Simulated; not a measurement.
Calculated with an electronic-structure code (gas phase, PBE0-D4/def2-TZVP geometries, no zero-point term in ΔE). CBS: MP2 limit from def2 TZ/QZ plus the TZ coupled-cluster correction, frozen cores. This one scheme is used for every species. DFT in def2-TZVPP. Elements past krypton have def2 core potentials. For Te outer-core shells are correlated without core-valence functions, which leaves a few kJ/mol of doubt a bond. One conformer a species, not always the lowest.

Consider the formal exchange of groups at a Te–C bond: `O=C(O)[TeH]` + `C1=NC1` → `[TeH]C1=NC1` + `O=CO`.

| level | ΔE (kJ/mol) | difference from CCSD(T)/CBS |
| --- | --- | --- |
| LDA (SPW92) | -6.9 | 5.4 |
| BLYP-D4 | -9.7 | 2.6 |
| PBE0-D4 | -12.1 | 0.2 |
| CAM-B3LYP-D4 | -11.1 | 1.2 |
| ωB97X-V | -10.5 | 1.8 |
| r2SCAN0 | -10.8 | 1.5 |
| HF/def2-SVP | -16.8 | -4.5 |
| MP2/def2-SVP | -15.8 | -3.5 |
| CCSD(T)/def2-SVP | -12.7 | -0.4 |
| CCSD(T)/def2-TZVPP | -14.3 | -2.0 |
| CCSD(T)/CBS | -12.3 | 0 |

Largest T1 diagnostic among the species: 0.016.

Leaving LDA and LC-ωPBE aside and taking each functional with its dispersion term where it has one, the values, not all of them listed here, spread over 6.0 kJ/mol, from PBE-QIDH to r2SCAN-D4. From BLYP to BHLYP (50 % exact exchange), in def2-TZVPP and without D4, ΔE moves by −3.9 kJ/mol.

CCSD(T)/CBS has its own doubt, a few kJ/mol and more with outer-core shells, so smaller differences from it don't rank the levels.

Wall times of runs on species here (5 to 7 atoms): BLYP-D4/def2-TZVPP single point (4 runs), 0.9 to 1.8 s each; CAM-B3LYP-D4/def2-TZVPP single point (4 runs), 1.2 to 2.7 s each; wB97X-V/def2-TZVPP single point (4 runs), 3.2 to 6.5 s each; PBE0-D4/def2-TZVP vibrational analysis (4 runs), 30 to 93 s each. They ran on 2 threads of various AMD EPYC, Arm Neoverse and Intel Xeon processors. The hosts were shared, so the times are rough. The program was a development build.
